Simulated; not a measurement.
Gas-phase reaction 2 R1 + R2 + R3 + 2 R4 → 5 P1 + P2, each structure at its B3LYP-D3(BJ)/def2-SVP stationary point, reached from a drawn start (curvature not checked).
R1: CH4 (SMILES C), charge 0, multiplicity 1.
P1: H2 (SMILES [H][H]), charge 0, multiplicity 1.
R2, HCl (SMILES Cl) (charge 0, multiplicity 1):
```xyz
2

Cl     0.000     0.000     0.645
H      0.000     0.000    -0.645
```
R3: NH3 (SMILES N), charge 0, multiplicity 1.
R4: SiH4 (SMILES [SiH4]), charge 0, multiplicity 1.
P2: C2H10ClNSi2 (SMILES C[Si](C)(Cl)N[SiH3]), charge 0, multiplicity 1.

P less R. No zero-point or thermal terms. One arrangement of each flexible species, with no search for the lowest.

Frozen-core correlation throughout. CBS: X⁻³ extrapolation of the correlation energy, Hartree–Fock from the larger set.

Programs: an electronic-structure code with Gaussian orbitals. No computed number here is a measurement.

Q: Estimate the reaction energy that MP2/CBS(cc-pV(T+d)Z, cc-pV(Q+d)Z) returns for this input.

A: -35.9 kcal/mol

Q: Predict the reaction energy from MP2/CBS(cc-pV(T+d)Z, cc-pV(Q+d)Z) + ΔCCSD(T)/cc-pV(T+d)Z.

A: -27.5 kcal/mol

Q: What reaction energy does SCS-MP2/cc-pV(T+d)Z give?

A: -25.9 kcal/mol
